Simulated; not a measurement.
The numbers below are computed, except where a source is named.
All-electron atom: Fl in [Rn] 5f14 6d10 7s2 7p2 (a chosen configuration; the ground configuration is not known).

Code: a radial shooting solver on a logarithmic mesh with Libxc functionals. Model: Dirac Kohn-Sham, PBE, spin-unpolarised, spherical densities, finite nucleus; open shells fill j = l - 1/2 first; Fermi nuclear charge, rms radius 6.1 fm (estimated from 0.836 A^(1/3) + 0.57 fm).

Energy parts (hartree):
part                        energy
total                  -49746.2358
kinetic                 72518.4703
electron-nucleus      -139159.9411
Hartree                 17624.9127
exchange-correlation     -729.6777

Orbitals (lengths in bohr, moments of r in powers of bohr; r(max) is where P^2 peaks; r(90%) holds 90 % of the orbital's charge):
orbital  occ.  eigenvalue (hartree)    r(max)  r(90%)       <r>  small-component weight
1s1/2       2             -7383.571  0.005021  0.0182  0.009488                2.15e-01
2s1/2       2             -1513.395   0.03342  0.0631   0.03887                5.35e-02
2p1/2       2             -1478.439   0.02144  0.0528   0.02992                5.44e-02
2p3/2       4             -1036.961   0.03385  0.0713   0.04369                4.04e-02
3s1/2       2             -407.1045   0.09661   0.154    0.1034                1.88e-02
3p1/2       2             -389.1646   0.08752   0.146   0.09524                1.90e-02
3p3/2       4             -282.1097    0.1115   0.180    0.1198                1.48e-02
3d3/2       4             -253.2047   0.08411   0.159    0.1020                1.47e-02
3d5/2       6             -235.3505   0.08990   0.167    0.1085                1.39e-02
4s1/2       2             -117.2509    0.2142   0.319    0.2219                7.37e-03
4p1/2       2             -108.2772    0.2081   0.316    0.2170                7.32e-03
4p3/2       4             -77.60356    0.2518   0.377    0.2615                5.71e-03
4d3/2       4             -63.48909    0.2377   0.373    0.2527                5.48e-03
4d5/2       6             -58.63647    0.2488   0.389    0.2643                5.15e-03
4f5/2       6             -40.13985    0.2028   0.370    0.2434                4.80e-03
4f7/2       8             -38.70394    0.2075   0.377    0.2488                4.66e-03
5s1/2       2             -30.89254    0.4259   0.616    0.4379                2.82e-03
5p1/2       2             -26.81513    0.4287   0.629    0.4437                2.72e-03
5p3/2       4             -17.92762    0.5100   0.750    0.5302                2.06e-03
5d3/2       4             -11.94834    0.5255   0.804    0.5584                1.82e-03
5d5/2       6             -10.70617    0.5480   0.840    0.5836                1.69e-03
6s1/2       2              -5.80421    0.8380    1.24    0.8862                8.64e-04
6p1/2       2              -4.29264    0.8756    1.33    0.9400                7.69e-04
5f5/2       6              -3.61531    0.5840   0.999    0.6666                1.26e-03
5f7/2       8              -3.34448    0.5960    1.02    0.6824                1.21e-03
6p3/2       4              -2.36242     1.067    1.66     1.168                5.08e-04
6d3/2       4              -0.62641     1.258    2.23     1.497                3.08e-04
7s1/2       2              -0.48465     1.907    3.23     2.213                1.38e-04
6d5/2       6              -0.46990     1.335    2.43     1.618                2.64e-04
7p1/2       2              -0.18080     2.250    4.30     2.821                8.13e-05
7p3/2       0              -0.05164     3.280    6.97     4.419                2.91e-05

The highest occupied level is 7p1/2 at -4.920 eV. Summed over all electrons, <r^2> = 83.73 bohr^2, which gives a Langevin (diamagnetic) susceptibility term of -66.3 x 10^-6 cm^3/mol. The electron density at the nucleus is 4.196e+07 e/bohr^3.

Timing: the run behind this took 5.4 s on one thread (processor not recorded).
